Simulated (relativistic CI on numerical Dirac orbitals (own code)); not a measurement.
Po47+: q coefficients

Computed by Dirac-Coulomb-Breit CI, orbitals from a KLI potential per configuration, derivatives by finite differences, unscaled Slater integrals, QED left out (own radial code, finite nucleus).

Configuration list (outside the closed core [Ar] 3d10): 4s2.4p6.4d, 4s2.4p6.4f, 4s2.4p5.4d2, 4s2.4p5.4d.4f, 4s.4p6.4d2, 4s.4p6.4d.4f. Double excitations out of closed p, d and f shells are left out; levels of such configurations are missing from the list, as are those of other unlisted configurations, and high levels can miss mixing partners.

With x = (α/α₀)² − 1 an excitation energy changes as ω = ω₀ + qx; K = 2q/ω₀ is the relative enhancement. Terms are leading LS components, so labels can repeat.

Lowest level 4s2.4p6.4d 2D_3/2.

| Level | ω₀ (cm⁻¹) | q (cm⁻¹) | K |
| --- | --- | --- | --- |
| 4s2.4p6.4d 2D_5/2 | 304268 | 311900 | 2.05 |
| 4s2.4p5.4d2 4D°_3/2 | 1530866 | 88470 | 0.116 |
| 4s2.4p5.4d2 4D°_1/2 | 1539850 | 106600 | 0.138 |
| 4s2.4p5.4d2 4F°_5/2 | 1565816 | 93310 | 0.119 |
| 4s2.4p5.4d2 2G°_7/2 | 1580049 | 86340 | 0.109 |
| 4s2.4p5.4d2 2P°_3/2 | 1660576 | 102100 | 0.123 |
| 4s2.4p5.4d2 4D°_5/2 | 1806450 | 395100 | 0.437 |
| 4s2.4p5.4d2 4G°_9/2 | 1835908 | 395600 | 0.431 |
| 4s2.4p5.4d2 4F°_7/2 | 1842428 | 401400 | 0.436 |
| 4s2.4p5.4d2 4D°_3/2 | 1863421 | 403300 | 0.433 |
| 4s2.4p5.4d2 4P°_5/2 | 1868061 | 401200 | 0.43 |
| 4s2.4p5.4d2 2H°_11/2 | 1879526 | 399100 | 0.425 |
| 4s2.4p5.4d2 2G°_7/2 | 1887306 | 395400 | 0.419 |

At this charge energies of transitions that change n are usually good to better than 1 %, and those within a shell (Δn = 0) to a few per cent.
